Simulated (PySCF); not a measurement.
## Ionisation energy of Fr⁸²⁺ by level of theory

Fr⁸²⁺ [He] 2s2 2p1 [2p1/2^1, M_J = 1/2] → Fr⁸³⁺ [He] 2s2, as a difference of total energies. All numbers are calculated (PySCF 2.14, the two-component X2C-1e Hamiltonian, in an uncontracted even-tempered set (16 s from 78 bohr⁻², ratio 2.4; 13 p from 100 bohr⁻², ratio 2.4; 5 d from 320 bohr⁻², ratio 2.6; 4 f from 480 bohr⁻², ratio 2.6)). Correlated levels: nothing frozen; the 22 highest virtual spinors dropped. "Screened" scales the spin-orbit matrix elements by Boettger's factors to mimic the two-electron term; Breit and QED terms are absent.

```
                    method  ionisation energy (eV)
           GHF (spin-free)                 25324.7
          GMP2 (spin-free)                 25324.9
 GHF (screened spin-orbit)                 27625.6
GMP2 (screened spin-orbit)                 27622.7
```

**Question.** How much does correlation contribute at GMP2 (screened spin-orbit)?

**Answer.** 27622.7 − (27625.6) = -2.9 eV, measured against GHF (screened spin-orbit).

For this ion Breit and QED terms and the two-electron picture change, all absent here, outweigh the correlation shift from GHF to GMP2.

The spin-free rows lack the spin-orbit shift.

For comparison: 27590 ± 170 eV (theoretical estimate listed by NIST; NIST Atomic Spectra Database, ionization energies).
